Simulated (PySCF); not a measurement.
HCl, charge +1, doublet, at a GFN2-xTB geometry (a state made from the parent by changing its charge; the spin is typed, not shown lowest); TPSS/3-21G (PySCF).

A correct input:

The PySCF input:
```python
from pyscf import gto, scf, dft

mol = gto.Mole()
mol.atom = '''
    Cl   -0.00000000   -0.00000000   -0.07393369
    H     0.00000000    0.00000000    1.25687273
'''
mol.basis = '3-21g'
mol.charge = 1
mol.spin = 1
mol.verbose = 4
mol.build()

mf = dft.UKS(mol)
mf.xc = 'tpss'
mf.kernel()
```

It converges to -458.12198 Eh.

Edit:
```diff
 mf = dft.UKS(mol)
-mf.xc = 'tpss'
+mf.xc = 'tpssx'
 mf.kernel()
```

What happens when this is run?

The functional is misspelt as tpssx. The program stops before any SCF cycle: `KeyError: "LibXCFunctional: name 'TPSSX' not found."`.

Edit:
```diff
 mol.charge = 1
-mol.spin = 1
+mol.spin = 3
 mol.build()
```

What does the program do after this edit?

The spin was typed as 3, another state of the same parity. The run ends without an error, but with the wrong result: -457.80507 Eh against -458.12198 Eh for the correct input (198.9 kcal/mol). Signs: electrons (alpha, beta) 10, 7 in place of 9, 8; <S^2> 3.75 in place of 0.75.

Edit:
```diff
 mf.xc = 'tpss'
+mf.grids.level = 0
 mf.kernel()
```

What does the program do after this edit?

grids.level = 0 is too coarse. The run ends without an error, but with the wrong result: -458.06580 Eh against -458.12198 Eh for the correct input (35.25 kcal/mol). Signs: electrons on the grid 16.998 in place of 17.000.

Edit:
```diff
 mf.xc = 'tpss'
+mf.max_cycle = 4
 mf.kernel()
```

Predict the outcome of the edited job.

max_cycle is too small for the SCF. The run doesn't converge: `SCF not converged.`.
